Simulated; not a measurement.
Zr23+, configuration [He] 2s2 2p4 3s2 3p5 4s2 (not the ground configuration). All-electron calculation, scalar-relativistic Kohn-Sham, TASK exchange with Perdew-Wang LDA correlation, spin-polarised, spherical densities, finite nucleus; open shells are filled with parallel spins first (spin-orbit coupling, left out, can overturn this in heavy ions); meta-GGA in the generalised Kohn-Sham scheme; Fermi nuclear charge, rms radius 4.2694 fm. Program: a radial shooting solver on a logarithmic mesh with Libxc functionals.

Local quantities along the radius. ELF = 1/(1 + alpha^2) is the electron localisation function; alpha = (tau - tau_W)/tau_unif compares the Pauli kinetic energy density with that of the uniform gas (summed over spins). tau is taken from the large components.

```
   r/bohr * ELF (the largest magnitude, 1, reaches the edge; | marks zero)
 0.002031 |                                                      *
 0.002582 |                                                      *
 0.003283 |                                                      *
 0.004173 |                                                      *
 0.005305 |                                                      *
 0.006744 |                                                      *
 0.008573 |                                                      *
   0.0109 |                                                      *
  0.01385 |                                                      *
  0.01761 |                                                      *
  0.02239 |                                                     *
  0.02846 |                                                  *
  0.03618 |                                       *
    0.046 |                     *
  0.05848 |              *
  0.07434 |                     *
   0.0945 |                                    *
   0.1201 |                                           *
   0.1527 |                                    *
   0.1942 |         *
   0.2468 |       *
   0.3138 |                                    *
   0.3989 |                                            *
   0.5071 |                    *
   0.6446 |     *
   0.8195 |                               *
    1.042 |                                                    *
    1.324 |                                                      *
    1.684 |                                                      *
     2.14 |                                                      *
```

On this mesh the ELF has minima near r = 0.058, 0.22, 0.64 bohr, which separate the shells, and maxima near 0.12 (0.81), 0.35 (0.82).

Run time: the run behind this took 0.22 s of wall time on one thread of Arm Neoverse N1. The host was shared with other jobs.
